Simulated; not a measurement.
Reaction (formal exchange of groups at the Al–C bond): `[SiH3]O[CH2][AlH][Cl]` + `C#C[SiH3]` → `C#C[SiH2][AlH][Cl]` + `CO[SiH3]`

Gas-phase electronic energies from the program, PBE0-D4/def2-TZVP geometries. CBS: MP2 limit from def2 TZ/QZ plus the TZ coupled-cluster correction, frozen cores. DFT in def2-TZVPP. B3LYP here is the variant with VWN-RPA as its local correlation; programs differ in this. Each species was taken in one conformer, which may not be the lowest.

`[SiH3]O[CH2][AlH][Cl]`:

Z-matrix (Å, degrees):
```
Si
Al 1 2.997
O 1 1.627 2 67.1
H 1 1.478 2 131.5 3 98.6
H 1 1.483 2 111.4 3 -109.2
H 1 1.536 2 38.7 3 164.1
Cl 2 2.112 1 115.0 3 130.7
C 2 1.997 1 58.2 3 21.5
H 2 1.579 1 106.9 3 -95.8
H 8 1.096 2 114.1 1 98.3
H 8 1.094 2 112.2 1 -140.1
```

`C#C[SiH3]`:

Cartesian coordinates in Å:
```
C -0.844 0.038 1.770
C -0.325 0.015 0.681
Si 0.459 -0.021 -0.964
H -1.302 0.059 2.732
H -0.383 -0.815 -1.891
H 0.592 1.365 -1.474
H 1.802 -0.642 -0.854
```

`C#C[SiH2][AlH][Cl]`:

```xyz
9

C    -1.498   -0.524    2.119
C    -0.776   -0.690    1.166
Si    0.315   -0.836   -0.290
Al    0.725    1.396   -1.215
Cl    1.966    1.485   -2.912
H    -2.136   -0.391    2.963
H    -0.340   -1.720   -1.292
H     1.587   -1.485    0.130
H     0.156    2.765   -0.671
```

`CO[SiH3]`:

Z-matrix (Å, degrees):
```
C
O 1 1.408
H 1 1.091 2 108.3
H 1 1.096 2 111.5 3 119.2
H 1 1.096 2 111.5 3 -119.2
Si 2 1.642 1 122.4 3 -179.7
H 6 1.481 2 106.5 1 179.8
H 6 1.490 2 110.9 1 59.7
H 6 1.490 2 110.9 1 -60.1
```

| level | ΔE (kcal/mol) | difference from CCSD(T)/CBS |
| --- | --- | --- |
| PBE-D4 | -4.8 | -1.3 |
| PBE0-D4 | -5.1 | -1.6 |
| B3LYP-D4 | -4.3 | -0.8 |
| ωB97X-V | -3.8 | -0.3 |
| B2PLYP | -4.4 | -0.9 |
| PBE0 | -5.8 | -2.3 |
| SCS-MP2/def2-TZVPP | -3.2 | 0.3 |
| CCSD(T)/def2-TZVPP | -3.7 | -0.2 |
| MP2/def2-QZVPP | -2.4 | 1.1 |
| HF/CBS(def2) | -7.6 | -4.1 |
| CCSD(T)/CBS | -3.5 | 0 |

Largest T1 diagnostic among the species: 0.013.

The D4 term adds +1.3 kcal/mol with B3LYP and +0.7 kcal/mol with PBE0; it sums over pairs of atoms, weighted by their polarisabilities, and B3LYP, whose exchange is more repulsive, gets the larger term. In def2-TZVPP, CCSD(T) changes the Hartree–Fock value by +4.0 kcal/mol (the triples alone add +0.7 kcal/mol) and MP2 changes it by +5.2 kcal/mol.

CCSD(T)/CBS has its own doubt, a few kJ/mol and more with outer-core shells, so smaller differences from it don't rank the levels.

Wall times of runs on species here (7 to 11 atoms): PBE-D4/def2-TZVPP single point (4 runs), 0.85 to 2.5 s each; PBE0-D4/def2-TZVPP single point (4 runs), 0.85 to 3.3 s each; wB97X-V/def2-TZVPP single point (4 runs), 2.5 to 8.5 s each; MP2/def2-QZVPP single point (4 runs), 4.9 to 20 s each; CCSD(T)/def2-TZVPP single point (4 runs), 6.5 s to 2.3 min each; PBE0-D4/def2-TZVP vibrational analysis (3 runs), 29 to 88 s each. They ran on 2 to 4 threads of Arm Neoverse V2 (where recorded). Some hosts were shared, so the times are rough. The program was a development build.
